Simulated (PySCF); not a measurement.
PySCF was given this input:
```python
from pyscf import gto, scf

mol = gto.Mole()
mol.atom = '''
    C     2.21962045   -0.20119725    0.32306914
    C     0.98163898   -0.30214099   -0.55771797
    C     0.00068743   -1.41056655   -0.11302139
    O    -1.14775836   -0.70655632    0.31379241
    C    -0.99913214    0.61285870    0.09602670
    O    -1.82020526    1.42927110    0.34772876
    O     0.19791475    0.87896721   -0.44708861
    H     1.93226486   -0.08500498    1.36560091
    H     2.80798888    0.66293656    0.02789304
    H     2.82287087   -1.09801268    0.21288145
    H     1.27127867   -0.40860893   -1.60890713
    H    -0.27919273   -2.08336269   -0.92859904
    H     0.38829187   -1.99512678    0.72553141
'''
mol.basis = '3-21g'
mol.spin = 2
mol.verbose = 4
mol.build()

mf = scf.UHF(mol)
mf.kernel()
```

**Question.** Give the number of basis functions at the level PySCF with HF/3-21G.

**Answer.** 75

**Question.** What is the computed HOMO energy (HF/3-21G)?

**Answer.** -5.71 eV

**Question.** What total energy does HF/3-21G give?

**Answer.** -377.249973 Ha

**Question.** Estimate the dipole moment that HF/3-21G returns for this input.

**Answer.** 3.74 D

The molecule is propylene carbonate, whose ground state is a closed-shell singlet. The input sets a triplet (`mol.spin = 2`), so the energy, HOMO (the highest occupied α level) and dipole moment are those of an excited spin state. The SCF solution isn't shown to be the lowest triplet.
